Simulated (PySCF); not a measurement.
A geometry optimisation on `FC1=C2CCC=CC2=C(S)C=C1`.

Method: PBE0-D3(BJ)/def2-SVP geometry optimisation, gas phase (PySCF 2.14.0). Start geometry: GFN2-xTB. The input is one job of a driver script: a line of settings, then coordinates in Å.

Command:
```bash
OMP_NUM_THREADS=1 python probes_run.py task.json out
```

Input:
```
{"job": {"xc": "PBE0", "basis": "def2-SVP", "d3": "d3bj", "grid": 1, "kind": "geom"}, "charge": 0, "multiplicity": 1}
F     -0.512977     1.712184     2.513781
C      0.213751     0.929810     1.680640
C      1.478787     0.537413     2.082385
C      2.232570    -0.255342     1.239751
C      1.719294    -0.652725     0.012206
S      2.672898    -1.684806    -1.063964
C      0.437872    -0.254890    -0.385690
C     -0.327767     0.551018     0.464966
C     -1.675555     1.028770     0.005816
C     -2.376989    -0.028388    -0.843934
C     -1.443994    -0.562499    -1.886883
C     -0.136693    -0.660497    -1.656930
H      1.859815     0.855400     3.039298
H      3.222724    -0.564633     1.541130
H      3.748982    -1.731550    -0.280287
H     -2.288905     1.304052     0.864611
H     -1.524171     1.931087    -0.597975
H     -2.705631    -0.859206    -0.208239
H     -3.266935     0.398582    -1.308620
H     -1.871496    -0.903279    -2.817947
H      0.535499    -1.073558    -2.394585
```

**Question.** Estimate the output.

**Answer.** 
```
step   0  E = -883.36832463  max force = 0.011018
step   1  E = -883.37037595  max force = 0.002619
step   2  E = -883.37042599  max force = 0.001276
step   3  E = -883.37044995  max force = 0.001110
step   4  E = -883.37046924  max force = 0.000341
step   5  E = -883.37048614  max force = 0.000528
step   6  E = -883.37050937  max force = 0.000736
step   7  E = -883.37052151  max force = 0.000460
step   8  E = -883.37052864  max force = 0.000177
optimisation converged
```

Energies in Eh; «max force» is the largest Cartesian gradient component in Eh/bohr.

**Question.** How much energy does the optimisation release, in eV?

**Answer.** E(step 0) − E(last step) = 0.002204 Eh, which is 0.060 eV.

**Question.** Give the first gradient maximum in eV/Å.

**Answer.** With 1 Eh/bohr = 51.422 eV/Å, 0.567 eV/Å.

Summary of the converged run: final energy -883.37053 Eh after 8 steps; dipole 0.27 D.

**Question.** Where do the atoms end?

**Answer.** 0.062 Å rms from the input after alignment:
```
atom  x, y, z in Å
F1    -0.6221    1.9272    2.2923
C2     0.1131    1.1347    1.5051
C3     1.3781    0.7511    1.9325
C4     2.1455   -0.0690    1.1148
C5     1.6606   -0.4941   -0.1269
S6     2.6051   -1.5722   -1.1706
C7     0.3767   -0.0937   -0.5492
C8    -0.4100    0.7271    0.2856
C9    -1.7540    1.1989   -0.1958
C10   -2.4469    0.1597   -1.0681
C11   -1.5035   -0.3998   -2.0900
C12   -0.1899   -0.5072   -1.8334
H13    1.7444    1.0944    2.9013
H14    3.1338   -0.3872    1.4536
H15    3.7815   -1.3787   -0.5413
H16   -2.3814    1.4839    0.6599
H17   -1.5981    2.1200   -0.7889
H18   -2.8304   -0.6697   -0.4421
H19   -3.3293    0.6033   -1.5536
H20   -1.9031   -0.7595   -3.0425
H21    0.4844   -0.9418   -2.5763
```

Cost: about 11 min of CPU time on one thread; the machine was shared, so the figure is rough.
Labels such as C1 count atoms from 1, the log's own numbers from 0.
